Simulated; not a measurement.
Reactions of `C[CH2][Sb]([SiH3])[CH](C)C`.

Calculated with an electronic-structure code (gas phase, PBE0-D4/def2-TZVP geometries, no zero-point term in ΔE). CCSD(T)/CBS is the MP2 limit (def2-TZVPP, def2-QZVPP) plus CCSD(T) − MP2 in def2-TZVPP, frozen cores. This one scheme is used for every species, atoms too. For atomizations the MP2-based limit and the directly extrapolated one differ by several kJ/mol either way, and by 10 to 25 for some Ge, Se and Sn compounds, so smaller differences from it don't rank the levels. Open shells (•) are unrestricted, without spin–orbit coupling. Spin–orbit coupling would lower the free atoms: a little for C, Si. def2 core potentials past Kr. For Ga, Ge, Sb, Sn outer-core shells are correlated without core-valence functions, so the limit isn't a true one: a few kJ/mol of doubt a bond, and 10 to 20 or more in all where bonds break to atoms. Scalar relativity is left out up to krypton. One conformer a species, not always the lowest.

(1) Order these by ΔE at CCSD(T)/CBS, lowest first. (An estimate is asked.)
A. `C[CH2][Sb]([SiH3])[CH](C)C` → 5 C• + 15 H• + Sb• + Si•
B. `C[CH2][Sb]([SiH3])[CH](C)C` + `CNC` → `C[CH2][Sb]([SiH3])[N](C)C` + `CCC`
C. `C[CH2][Sb]([SiH3])[CH](C)C` + `C[N](C)[Ge][F]` → `C[CH2][Sb]([SiH3])[N](C)C` + `C[CH](C)[Ge][F]`
D. `C[CH2][Sb]([SiH3])[CH](C)C` + `[OH][Sn][SH]` → `CC(C)[O][Sn][SH]` + `C[CH2][SbH][SiH3]`
E. `C[CH2][Sb]([SiH3])[CH](C)C` + `C[CH](C)[Ga]([OH])[SH]` → `CC(C)[O][Ga]([SH])[CH](C)C` + `C[CH2][SbH][SiH3]`
F. `C[CH2][Sb]([SiH3])[CH](C)C` + H₂ → `C[CH2][SbH][SiH3]` + `CCC`

Largest T1 diagnostic: 0.017, for `[OH][Sn][SH]`.

## Answers

(1) F (-37.1 kJ/mol), B (-1.6 kJ/mol), D (+44.5 kJ/mol), E (+54.3 kJ/mol), C (+117.9 kJ/mol), A (+7941.0 kJ/mol).

Wall-clock times of runs on species here (2 to 13 atoms): CCSD(T)/def2-QZVPP single point, 0.15 s on 2 threads; PBE0-D4/def2-TZVP vibrational analysis (7 runs), 0.15 s to 3.3 min each on 2 to 4 threads. They ran on various Arm Neoverse and Intel Xeon processors (where recorded). Some hosts were shared with other jobs. The program was a development build.
